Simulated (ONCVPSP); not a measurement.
## LDA (Perdew-Wang 92) ONCV dataset for Si (Z = 14), scalar-relativistic all-electron reference.

The input file (ONCVPSP 4.0.1):

```
# ATOM AND REFERENCE CONFIGURATION
# atsym  z   nc   nv     iexc    psfile
  Si 14.00    3    1  -001012      upf
#
#   n    l    f
    1    0    2.00
    2    0    2.00
    2    1    6.00
    3    0    2.00
#
# PSEUDOPOTENTIAL AND OPTIMIZATION
# lmax
    1
#
#   l,   rc,      ep,       ncon, nbas, qcut
    0    1.30    0.00    3    8    4.30
    1    1.30    0.36    4    8    5.90
#
# LOCAL POTENTIAL
# lloc, lpopt,  rc(5),   dvloc0
    0    5    1.30    0.00
#
# VANDERBILT-KLEINMAN-BYLANDER PROJECTORs
# l, nproj, debl
    0    0    0.50
    1    3    2.70
#
# MODEL CORE CHARGE
# icmod, fcfact, rcfact
    1    0.35    0.00
#
# LOG DERIVATIVE ANALYSIS
# epsh1, epsh2, depsh
   -3.00    5.00    0.02
#
# OUTPUT GRID
# rlmax, drl
    6.00    0.01
#
# TEST CONFIGURATIONS
# ncnf
    4
# nvcnf
#   n    l    f
    2
    3    0    2.00
    3    1    2.00
#
    2
    3    0    2.00
    3    1    1.00
#
    1
    3    0    1.00
#
    2
    3    0    0.00
    3    1    4.00
#
```

Command:

```bash
oncvpsp.x < Si.dat > Si.out
```

Resulting log (shortened: citation, most of the input echo, consistency checks and plot data are left out):

```
ONCVPSP  (Optimized Norm-Conservinng Vanderbilt PSeudopotential)
scalar-relativistic version 4.0.1

#   n    l    f        energy (Ha)
    1    0    2.00    -6.6164042E+01
    2    0    2.00    -5.8826580E+00
    2    1    6.00    -4.2993403E+00
    3    0    2.00    -1.0531911E+00

Reference configufation results
  iterations    25
  all-electron total energy (Ha)   -2.87942142D+02

Begin loop to  construct optimized pseudo wave functions
and semi-local pseudopoentials for all angular momenta

Calculating optimized projector #   1

 for l=   0

    Fraction of norm inside rc  0.163112
    Optimizing pswf for qcut=   4.31 a_B^-1,  ecut=   9.28 Ha
    Residual kinetic energy error=  1.17D-03 Ha

    Energy error per electron        Cutoff
         Ha          eV             Ha
         0.01000     0.27211        5.48
         0.00100     0.02721       13.70
         0.00010     0.00272      112.77
         0.00001     0.00027      154.93

WARNING wellstate: moderately localized bound state found for n= 3 l=  1
WARNING scattering state with energy  0.05000000
WARNING will be used for the first projector

   Wellstate for l =  1  n =  4
     eigenvalue =   0.0500
     asymptotic potential =   0.5500
     half-point radius =  3.8440

   Wellstate for l =  1  n =  5
     eigenvalue =   2.7500
     asymptotic potential =   3.2500
     half-point radius =  2.7057

   Wellstate for l =  1  n =  6
     eigenvalue =   5.4500
     asymptotic potential =   5.9500
     half-point radius =  2.7432

Calculating optimized projector #   1

 for l=   1

    Fraction of norm inside rc  0.067533
    Optimizing pswf for qcut=   5.92 a_B^-1,  ecut=  17.50 Ha
    Residual kinetic energy error=  1.17D-03 Ha

    Energy error per electron        Cutoff
         Ha          eV             Ha
         0.01000     0.27211        3.10
         0.00100     0.02721       19.51
         0.00010     0.00272      111.18
         0.00001     0.00027      132.06

Calculating optimized projector #   2

 for l=   1

    Fraction of norm inside rc  0.070118
    Optimizing pswf for qcut=   5.92 a_B^-1,  ecut=  17.50 Ha
    Residual kinetic energy error=  4.94D-02 Ha

    Energy error per electron        Cutoff
         Ha          eV             Ha
         0.01000     0.27211       55.94
         0.00100     0.02721      151.19
         0.00010     0.00272      172.96
         0.00001     0.00027      254.20

Calculating optimized projector #   3

 for l=   1

    Fraction of norm inside rc  0.047872
    Optimizing pswf for qcut=   5.92 a_B^-1,  ecut=  17.50 Ha
    Residual kinetic energy error=  4.62D-02 Ha

    Energy error per electron        Cutoff
         Ha          eV             Ha
         0.01000     0.27211       88.15
         0.00100     0.02721      200.92
         0.00010     0.00272      245.36
         0.00001     0.00027      337.21

Construct Vanderbilt / Kleinmman-Bylander projectors

B matrix Hermiticity error, ll=   1
   1   2    7.4841E-05
   1   3   -1.3946E-04
   2   3    9.1008E-05

  Orthonormal projector coefficients  8.2361E+01 -6.5292E+01 -2.9042E+00

Model core correction analysis
  based on d2Exc/dn_idn_j

d2excae - all-electron derivatives

   -7.650600D-03

d2excps - pseudofunction derivatives with no core correction

   -1.643620D-02

rms 2nd derivative error    8.785603E-03

Polynomial model core charge

d2excps - pseudofunction derivatives with core correction

   -8.498269D-03

rms 2nd derivative error    8.476689E-04

Pseudoatom total energy   -2.911478

Diagnostic tests using Vanderbilt-Kleinman-Bylander pseudopotentials
  1 or more projectors used as specified by nproj input data

   l    rcore       rmatch      e in        delta e   norm test  slope test

   0   1.3028551   1.3424126  -1.0531911  -0.0000360   0.9999602   1.0001249

   1   1.3028551   1.3424126   0.0500000   0.0002025   1.0001630   1.0001630
   1   1.3028551   1.3424126   2.7500000   0.0000982   1.0002843   1.0002843
   1   1.3028551   1.3424126   5.4500000  -0.0000002   1.0003139   1.0003139

 Testing for bound ghosts
   n   l    E NL Schr. Eq   E Basis Diag.   E Cutoff

       1                       -3.494255    231.42  WARNING - GHOST(-)
       1                       -0.695827    231.42  WARNING - GHOST(-)

 Testing for highly-localized positive-energy ghosts
       l    <radius>/rc     E Basis Diag.   E Cutoff

       1        0.964983       84.791164    231.42  WARNING - GHOST(+)

       1        0.462461      253.960433    231.42  WARNING - GHOST(+)

Test configuration 0

   n   l     f        eae           eps        diff
   1   0  2.0000  -66.16404174
   2   0  2.0000   -5.88265798
   2   1  6.0000   -4.29934030
   3   0  2.0000   -1.05319112   -1.05322709   -3.60D-05

    Total energies and differences
      AE_ref= -2.87942142D+02  AE_tst= -2.87942142D+02  dif=  0.00D+00
      PS_ref= -2.91147814D+00  PS_tst= -2.91147814D+00  dif= -4.44D-16
      PSP excitation error=  4.44D-16

Test configuration 1

psatom: WARNING lschvkbb convergence error n,l,iter=   2   1  28
ea(ii),et,emin,emax -4.418898E-01 -4.860788E-01 -4.860788E-01 -4.860788E-01
run_config: WARNING for fully non-local PS atom, stg. 2
 WARNING no output for configuration 2

Test configuration 2

   n   l     f        eae           eps        diff
   1   0  2.0000  -65.71359614
   2   0  2.0000   -5.44802722
   2   1  6.0000   -3.86347150
   3   0  2.0000   -0.70200597   -0.70247516   -4.69D-04
   3   1  1.0000   -0.43168027   -0.43183787   -1.58D-04

    Total energies and differences
      AE_ref= -2.87942142D+02  AE_tst= -2.88534085D+02  dif= -5.92D-01
      PS_ref= -2.91147814D+00  PS_tst= -3.50349188D+00  dif= -5.92D-01
      PSP excitation error=  7.08D-05

Test configuration 3

   n   l     f        eae           eps        diff
   1   0  2.0000  -66.74319790
   2   0  2.0000   -6.43666669
   2   1  6.0000   -4.85429247
   3   0  1.0000   -1.45855800   -1.45784566    7.12D-04

    Total energies and differences
      AE_ref= -2.87942142D+02  AE_tst= -2.86687571D+02  dif=  1.25D+00
      PS_ref= -2.91147814D+00  PS_tst= -1.65724827D+00  dif=  1.25D+00
      PSP excitation error=  3.41D-04

Test configuration 4

psatom: WARNING lschvkbb convergence error n,l,iter=   2   1  51
ea(ii),et,emin,emax -2.496066E-01 -2.745672E-01 -2.745672E-01 -2.745672E-01
run_config: WARNING for fully non-local PS atom, stg. 2
 WARNING no output for configuration 5
```

Note: ghosts flagged at negative energy: p at -95.1 eV (a further GHOST(-) flag falls on a real empty level of the atom); GHOST(+) flags only above 600 eV. A true bound ghost makes a file unfit for plane-wave use.

The run took about 2.3 s on one core of a shared server CPU.
